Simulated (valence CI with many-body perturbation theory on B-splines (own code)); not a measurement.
Hyperfine factors and g values of No68+

Calculated by valence CI with perturbative core correlation (CI+MBPT): six valence electrons over a frozen Dirac-Fock core [Ar] 3d10, a basis of 9 s, 9 p, 8 d, 6 f, 3 g, 1 h functions for each j, with the one-electron correlation potential Σ1 (screened to all orders), the two-electron term Σ2, the three-electron term Σ3, Breit, model QED; selected single and double excitations, second order for the rest, scaled by the run's own slope (own B-spline code, finite nucleus).

No measured spectrum was set against this ion. As an estimate, large intervals hold to a few tenths of a per cent, small ones and those within an open d or f shell to about a per cent. Among the levels kept, up to 680 cm⁻¹ of a level comes from second order outside the variational space, and about a tenth of that is noise between levels of different J, which matters for small intervals.

A/g_I is the dipole constant over the nuclear g factor μ/I (μ in nuclear magnetons, uniformly magnetised nucleus), B/Q the quadrupole constant per barn. Both hold the static response of the core; the bare values leave it out. Large factors of s and p1/2 electrons are usually good to 5 to 10 %; those of open d and f shells near neutrality can be off by tens of per cent, and small factors of p3/2, d and f electrons come from cancelling terms and can be off by a factor of two or in sign, in half-filled shells by more. B is blank for J = 1/2, where it vanishes, and for nearly pure S terms. Energies count from the lowest level. Levels with J = 0 are left out.

Levels are named by their leading jj configuration (3d3/2^4 stands for four electrons in 3d with j = 3/2), which in mixed levels can hold well under half, so a name can repeat and another be missing. Letters in brackets count levels of one name in rising energy.

```tsv
Level	E (eV)	g	A/g_I (MHz)	A/g_I bare	B/Q (MHz/b)	B/Q bare
(4s^2 4p1/2^2 4p3/2^2) J=2	0.00	1.327	204000	196000	20200	19800
(4s^2 4p1/2^2 4p3/2 4d3/2) J=2	258.39	1.046	156000	152000	-5230	-5080
(4s^2 4p1/2^2 4p3/2 4d3/2) J=1	264.69	1.085	151000	148000	-213000	-209000
(4s^2 4p1/2^2 4p3/2 4d3/2) J=3	265.04	1.072	154000	151000	522000	511000
(4s^2 4p1/2^2 4p3/2 4d5/2) J=4	366.45	1.245	99700	97200	518000	507000
(4s^2 4p1/2^2 4p3/2 4d5/2) J=2	373.98	1.220	57000	56800	-302000	-295000
(4s^2 4p1/2^2 4p3/2 4d5/2) J=3	389.47	1.214	87500	85600	-41700	-40300
(4s^2 4p1/2^2 4p3/2 4d5/2) J=1	395.91	1.065	-86600	-79500	65600	64200
(4s^2 4p1/2^2 4d3/2^2) J=2	521.98	0.771	108000	109000	1420	1380
(4s^2 4p1/2 4p3/2^3) J=1	541.94	1.491	-735000	-721000	-230000	-225000
(4s^2 4p1/2 4p3/2^3) J=2	548.23	1.150	1140000	1110000	-481000	-470000
(4s^2 4p1/2^2 4d3/2 4d5/2) J=3	634.94	1.068	59900	60500	10600	10200
(4s^2 4p1/2^2 4d3/2 4d5/2) J=4	638.22	1.036	69700	69900	210000	206000
(4s^2 4p1/2^2 4d3/2 4d5/2) J=2	641.59	1.139	46100	46800	-55100	-54700
(4s^2 4p1/2^2 4d3/2 4d5/2) J=1	646.06	1.500	-9930	-9370	27200	26800
(4s^2 4p1/2^2 4p3/2 4f5/2) J=3	662.18	0.982	70000	69500	-96700	-95500
(4s^2 4p1/2^2 4p3/2 4f5/2) J=2	667.56	0.919	38000	39600	-296000	-290000
(4s^2 4p1/2^2 4p3/2 4f5/2) J=1	670.07	0.481	-118000	-108000	48000	46300
(4s^2 4p1/2^2 4p3/2 4f5/2) J=4	675.73	1.073	84200	83400	331000	322000
(4s^2 4p1/2^2 4p3/2 4f7/2) J=5	699.57	1.193	69400	68000	453000	439000
(4s^2 4p1/2^2 4p3/2 4f7/2) J=3	699.89	1.146	13300	14800	-362000	-356000
(4s^2 4p1/2^2 4p3/2 4f7/2) J=4	701.42	1.149	52400	51900	-92600	-93100
(4s^2 4p1/2^2 4p3/2 4f7/2) J=2	711.90	1.047	-77100	-71200	124000	119000
(4s 4p1/2^2 4p3/2^3) J=2	729.48	1.481	2610000	2540000	-449000	-439000
(4s 4p1/2^2 4p3/2^3) J=1	749.08	1.173	-2080000	-2030000	-196000	-191000
(4s^2 4p1/2^2 4d5/2^2) J=4	761.25	1.173	41900	42400	57300	56200
(4s^2 4p1/2^2 4d5/2^2) J=2	764.37	1.185	36300	37100	-33900	-33500
(4s^2 4p1/2 4p3/2^2 4d3/2) J=2 [a]	793.00	1.028	581000	568000	-225000	-220000
(4s^2 4p1/2 4p3/2^2 4d3/2) J=1 [a]	793.36	1.017	457000	446000	-54200	-53400
(4s^2 4p1/2 4p3/2^2 4d3/2) J=3 [a]	799.17	1.061	541000	528000	19200	19300
(4s^2 4p1/2 4p3/2^2 4d3/2) J=4	804.37	1.041	637000	622000	83400	82800
(4s^2 4p1/2 4p3/2^2 4d3/2) J=2 [b]	814.01	0.793	973000	952000	270000	265000
(4s^2 4p1/2 4p3/2^2 4d3/2) J=3 [b]	826.79	1.163	-54700	-54100	46000	45400
(4s^2 4p1/2 4p3/2^2 4d3/2) J=2 [c]	829.69	1.243	282000	273000	-18300	-18500
(4s^2 4p1/2 4p3/2^2 4d3/2) J=1 [b]	832.62	1.532	717000	694000	41800	40900
```

Cost: the calculation behind this needed 12 min of wall time on one thread of Intel Xeon at 2.3 GHz. The host was shared with other jobs.
